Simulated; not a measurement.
Reactions of H5OPSi (`[SiH3]OP`).

Program: an electronic-structure code. Geometries: PBE0-D4/def2-TZVP. ΔE: electronic, gas phase. CBS: MP2 limit from def2 TZ/QZ plus the TZ coupled-cluster correction, frozen cores. This one scheme is used for every species. DFT in def2-TZVPP. Elements past krypton have def2 core potentials. For Ga, Sb, Te outer-core shells are correlated without core-valence functions, which leaves a few kJ/mol of doubt a bond. Scalar relativity is left out up to krypton. One conformer a species, not always the lowest.

```
                                              reaction  r2SCAN-D4 (kJ/mol)  CCSD/CBS(def2) (kJ/mol)  PBE-D4 (kJ/mol)  CCSD(T)/CBS(def2) (kJ/mol)
                     `[SiH3]OP` + H₂ → PH₃ + `O[SiH3]`                 -34                      -36              -36                         -33
              `[SiH3]OP` + H₂Te → `P[TeH]` + `O[SiH3]`                 -49                      -45              -55                         -48
           `[SiH3]OP` + `N=C=O` → `O=C=NP` + `O[SiH3]`                  -3                       -1               -6                          -1
`[SiH3]OP` + `[PH2][GaH2]` → `P[PH][GaH2]` + `O[SiH3]`                 -25                      -12              -32                         -20
 `[SiH3]OP` + `C1N[SiH2]1` → `PN1C[SiH2]1` + `O[SiH3]`                  -9                       -8              -12                          -9
  `[SiH3]OP` + `[OH][SbH2]` → `P[O][SbH2]` + `O[SiH3]`                  -3                       -3               -3                          -4
```

Largest T1 diagnostic: 0.018, for `N=C=O`.

Wall times of runs on species here (2 to 10 atoms): PBE-D4/def2-TZVPP single point (14 runs), 0.1 to 3.7 s each; r2SCAN-D4/def2-TZVPP single point (14 runs), 0.2 to 7 s each; PBE0-D4/def2-TZVP relaxation (14 runs), 0.15 to 72 s each; PBE0-D4/def2-TZVP vibrational analysis (14 runs), 0.15 s to 3.1 min each. They ran on 2 threads of various AMD EPYC and Arm Neoverse processors (where recorded). Some hosts were shared, and the program was a development build.
